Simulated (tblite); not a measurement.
Task: Give a GFN2-xTB geometry of `OCCOCC#N`.

Result: 
```xyz
14
C4H7NO2 angstrom
N      3.2846   -0.4408    0.5586
C      2.4843    0.2297    0.0948
C      1.4367    1.0557   -0.4830
O      0.1534    0.7177   -0.0182
C     -0.2868   -0.5671   -0.4258
C     -1.6816   -0.7781    0.1629
O     -2.6182    0.1174   -0.3710
H      1.6056    2.0970   -0.1883
H      1.4979    0.9748   -1.5822
H      0.3962   -1.3463   -0.0624
H     -0.3318   -0.6151   -1.5241
H     -1.6210   -0.6751    1.2551
H     -2.0347   -1.7810   -0.0841
H     -2.2852    1.0108   -0.2229
```

Orientation and origin are arbitrary. Atoms count from 1 in this order. The C–C distances run from 1.454 Å (C2–C3, drawn single) to 1.529 Å (C5–C6, drawn single), a spread of 0.075 Å. Of the pairs four or more bonds apart, C2···H10 is among the closest relative to their van der Waals radii: 2.62 Å, 90 % of the sum of Bondi's values.

Bonds between heavy atoms (Å): N1≡C2 1.142, C2–C3 1.454, C3–O4 1.406, O4–C5 1.418, C5–C6 1.529, C6–O7 1.402.

Structure optimised with GFN2-xTB, isolated species.

Point group: C1 (no symmetry element, even within 0.4 Å). Its GFN2-xTB frequencies are all real (lowest 44 cm⁻¹). One conformer, not necessarily the lowest (C2–C3–O4–C5 -67°, C3–O4–C5–C6 180°, O4–C5–C6–O7 65°, C5–C6–O7–H -56°).

The numbers are calculated, not measured.

Wall time of the runs with 14 atoms in the input: GFN2-xTB geometry optimisation, 0.49 s; GFN2-xTB harmonic vibrations run, 0.5 s. They ran on one thread of Arm Neoverse N1. This isn't a like-for-like benchmark. The hosts were shared, so the times are rough.
